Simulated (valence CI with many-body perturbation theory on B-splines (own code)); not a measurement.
# Bk LIX: E2, M1 decay

Computed by configuration interaction combined with many-body perturbation theory (CI+MBPT): three valence electrons over a frozen Dirac-Fock core [Kr], radial functions for each j: 9 s, 9 p, 10 d, 8 f, 5 g, 3 h, 1 i, with the one-electron correlation potential Σ1 (screened to all orders), the two-electron term Σ2, the three-electron term Σ3, Breit, model QED; selected single and double excitations, second order for the rest (own B-spline code, finite nucleus).

The last digits are not significant, and no measured levels were compared; by estimate large intervals hold to a few tenths of a per cent, small ones and those within an open d or f shell to about a per cent. The list stops below the first excitations out of the core. Only levels of the ground parity were solved; by the run's estimate the other parity begins above the list, which can be wrong where configurations are misplaced.

Lines 1 to 35 of 35 in falling wavelength, among levels below 199.03 eV, chosen from the decays that carry over 1 % of a level's rate. Wavelengths and rates use the calculated energies. Electric multipoles are in the length gauge, E1 and E2 with the static RPA response of the core. Weak lines are less certain than strong ones. Lines between different terms over intervals too small for the method are left out, as are lines whose strength nearly cancels. The highest levels of a list are the least certain. Branching is blank where the lifetime is uncertain.

Levels are named by their leading jj configuration (3d3/2^4 stands for four electrons in 3d with j = 3/2), which in mixed levels can hold well under half, so a name can repeat and another be missing. Letters in brackets count levels of one name in rising energy.

| λ vac (nm) | Upper | Lower | Type | A (s⁻¹) | Branch % |
| --- | --- | --- | --- | --- | --- |
| 207.5 | (4d3/2^2 4d5/2) J=9/2 | (4d3/2^2 4d5/2) J=5/2 [a] | E2 | 2.00e-04 |  |
| 198.7 | (4d3/2^2 4d5/2) J=7/2 | (4d3/2^2 4d5/2) J=5/2 [a] | M1 | 1.24e+03 | 21.5 |
| 72.86 | (4d3/2^2 4d5/2) J=5/2 [b] | (4d3/2^2 4d5/2) J=3/2 | M1 | 4.82e+03 | 1.7 |
| 19.77 | (4d3/2 4d5/2^2) J=3/2 [a] | (4d3/2^2 4d5/2) J=5/2 [b] | M1 | 2.29e+05 | 2.9 |
| 19.19 | (4d3/2 4d5/2^2) J=5/2 [a] | (4d3/2^2 4d5/2) J=5/2 [b] | M1 | 1.11e+06 | 24.3 |
| 17.60 | (4d3/2 4d5/2^2) J=7/2 [b] | (4d3/2^2 4d5/2) J=5/2 [b] | M1 | 3.70e+05 | 18.0 |
| 17.55 | (4d3/2 4d5/2^2) J=5/2 [b] | (4d3/2^2 4d5/2) J=5/2 [b] | M1 | 1.36e+06 | 51.2 |
| 17.44 | (4d3/2 4d5/2^2) J=7/2 [a] | (4d3/2^2 4d5/2) J=7/2 | M1 | 1.39e+06 | 19.2 |
| 17.13 | (4d3/2^2 4d5/2) J=5/2 [a] | (4d3/2^3) J=3/2 | M1 | 4.29e+06 | 100.0 |
| 16.70 | (4d3/2 4d5/2^2) J=9/2 | (4d3/2^2 4d5/2) J=7/2 | M1 | 1.55e+06 | 36.1 |
| 16.64 | (4d3/2 4d5/2^2) J=9/2 | (4d3/2^2 4d5/2) J=9/2 | M1 | 2.73e+06 | 63.7 |
| 16.43 | (4d3/2^2 4d5/2) J=3/2 | (4d3/2^3) J=3/2 | M1 | 3.33e+06 | 99.9 |
| 16.21 | (4d3/2 4d5/2^2) J=3/2 [a] | (4d3/2^2 4d5/2) J=1/2 | M1 | 8.37e+05 | 10.6 |
| 16.03 | (4d3/2 4d5/2^2) J=7/2 [a] | (4d3/2^2 4d5/2) J=5/2 [a] | M1 | 5.82e+06 | 80.5 |
| 15.84 | (4d3/2 4d5/2^2) J=1/2 | (4d3/2^2 4d5/2) J=1/2 | M1 | 4.99e+06 | 93.4 |
| 15.80 | (4d3/2 4d5/2^2) J=5/2 [a] | (4d3/2^2 4d5/2) J=7/2 | M1 | 1.70e+05 | 3.7 |
| 15.77 | (4d3/2^2 4d5/2) J=7/2 | (4d3/2^3) J=3/2 | E2 | 4.53e+03 | 78.5 |
| 15.76 | (4d3/2^2 4d5/2) J=1/2 | (4d3/2^3) J=3/2 | M1 | 1.23e+06 | 99.1 |
| 15.55 | (4d3/2 4d5/2^2) J=3/2 [a] | (4d3/2^2 4d5/2) J=3/2 | M1 | 4.77e+06 | 60.6 |
| 15.52 | (4d3/2 4d5/2^2) J=11/2 | (4d3/2^2 4d5/2) J=9/2 | M1 | 1.62e+06 | 99.7 |
| 15.21 | (4d3/2 4d5/2^2) J=1/2 | (4d3/2^2 4d5/2) J=3/2 | M1 | 3.32e+05 | 6.2 |
| 15.19 | (4d3/2 4d5/2^2) J=5/2 [a] | (4d3/2^2 4d5/2) J=3/2 | M1 | 2.82e+06 | 61.3 |
| 15.07 | (4d3/2 4d5/2^2) J=3/2 [b] | (4d3/2^2 4d5/2) J=5/2 [b] | M1 | 2.49e+06 | 71.9 |
| 14.97 | (4d3/2 4d5/2^2) J=3/2 [a] | (4d3/2^2 4d5/2) J=5/2 [a] | M1 | 2.02e+06 | 25.7 |
| 14.70 | (4d3/2 4d5/2^2) J=7/2 [b] | (4d3/2^2 4d5/2) J=7/2 | M1 | 8.78e+05 | 42.7 |
| 14.67 | (4d3/2 4d5/2^2) J=5/2 [b] | (4d3/2^2 4d5/2) J=7/2 | M1 | 1.19e+06 | 44.8 |
| 14.66 | (4d3/2 4d5/2^2) J=7/2 [b] | (4d3/2^2 4d5/2) J=9/2 | M1 | 6.72e+05 | 32.7 |
| 14.63 | (4d3/2 4d5/2^2) J=5/2 [a] | (4d3/2^2 4d5/2) J=5/2 [a] | M1 | 4.78e+05 | 10.4 |
| 13.69 | (4d3/2 4d5/2^2) J=7/2 [b] | (4d3/2^2 4d5/2) J=5/2 [a] | M1 | 1.19e+05 | 5.8 |
| 13.66 | (4d3/2 4d5/2^2) J=5/2 [b] | (4d3/2^2 4d5/2) J=5/2 [a] | M1 | 9.14e+04 | 3.4 |
| 13.41 | (4d3/2^2 4d5/2) J=5/2 [b] | (4d3/2^3) J=3/2 | M1 | 2.75e+05 | 95.2 |
| 13.41 | (4d3/2^2 4d5/2) J=5/2 [b] | (4d3/2^3) J=3/2 | E2 | 5.31e+03 | 1.8 |
| 12.91 | (4d3/2 4d5/2^2) J=3/2 [b] | (4d3/2^2 4d5/2) J=1/2 | M1 | 4.91e+04 | 1.4 |
| 12.49 | (4d3/2 4d5/2^2) J=3/2 [b] | (4d3/2^2 4d5/2) J=3/2 | M1 | 3.06e+05 | 8.8 |
| 12.11 | (4d3/2 4d5/2^2) J=3/2 [b] | (4d3/2^2 4d5/2) J=5/2 [a] | M1 | 5.83e+05 | 16.8 |

The run behind this needed 63 s of wall time on one thread of Arm Neoverse V1. The host was shared with other jobs.
